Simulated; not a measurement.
Species: Fm. Configuration: [Rn] 5f12 7s2.

All-electron calculation, scalar-relativistic Kohn-Sham, LDA (Slater exchange, Perdew-Wang correlation), spin-polarised, spherical densities, finite nucleus; open shells are filled with parallel spins first (spin-orbit coupling, left out, can overturn this in heavy ions); Fermi nuclear charge, rms radius 5.89 fm (estimated from 0.836 A^(1/3) + 0.57 fm). Program: a radial shooting solver on a logarithmic mesh with Libxc functionals.

Energy parts (hartree):
| part | energy |
|---|---|
| total | -34676.1507 |
| kinetic | 42350.8697 |
| electron-nucleus | -89257.1074 |
| Hartree | 12764.0828 |
| exchange-correlation | -533.9959 |

Orbitals (lengths in bohr, moments of r in powers of bohr; <r^-3> diverges for s and p1/2):
orbital  occ.  eigenvalue (hartree)      <r^2>  <r^-3>
1s up       1             -5235.192  0.0002052       -
1s down     1             -5235.192  0.0002052       -
2s up       1             -1011.686   0.003030       -
2s down     1             -1011.686   0.003030       -
2p up       3             -813.6824   0.002845   68270
2p down     3             -813.6817   0.002845   68270
3s up       1             -262.0293    0.01945       -
3s down     1             -262.0192    0.01945       -
3p up       3             -208.0973    0.02162   17120
3p down     3             -208.0867    0.02162   17120
3d up       5             -167.0944    0.01815    1750
3d down     5             -167.0857    0.01815    1750
4s up       1             -69.80374    0.08820       -
4s down     1             -69.79628    0.08821       -
4p up       3             -52.24386     0.1055    4704
4p down     3             -52.23693     0.1055    4704
4d up       5             -36.63572     0.1141   445.3
4d down     5             -36.62806     0.1140   445.3
4f up       7             -20.83885     0.1078   102.8
4f down     7             -20.82826     0.1078   102.8
5s up       1             -16.03798     0.3589       -
5s down     1             -16.00712     0.3585       -
5p up       3             -10.38643     0.4644    1222
5p down     3             -10.34872     0.4639    1224
5d up       5              -5.03844     0.6277   96.96
5d down     5              -4.99610     0.6272   97.14
5f up       7              -0.20841      1.572   11.39
5f down     5              -0.16943      1.632   11.26
6s up       1              -2.22510      1.750       -
6s down     1              -2.18937      1.760       -
6p up       3              -0.93649      2.923   177.5
6p down     3              -0.91176      2.961   174.4
7s up       1              -0.15751      16.35       -
7s down     1              -0.15449      16.65       -

The highest occupied level is 7s down at -4.204 eV. The spin density at the nucleus is -0.20 e/bohr^3 (1s 0.01, 2s -1.97, 3s -8.27, 4s 5.84, 5s -27.99, 6s 25.44, 7s 6.75). Summed over all electrons, <r^2> = 86.94 bohr^2, which gives a Langevin (diamagnetic) susceptibility term of -68.9 x 10^-6 cm^3/mol.

Time and hardware: the run behind this took 4.6 s of wall time on one thread (processor not recorded).
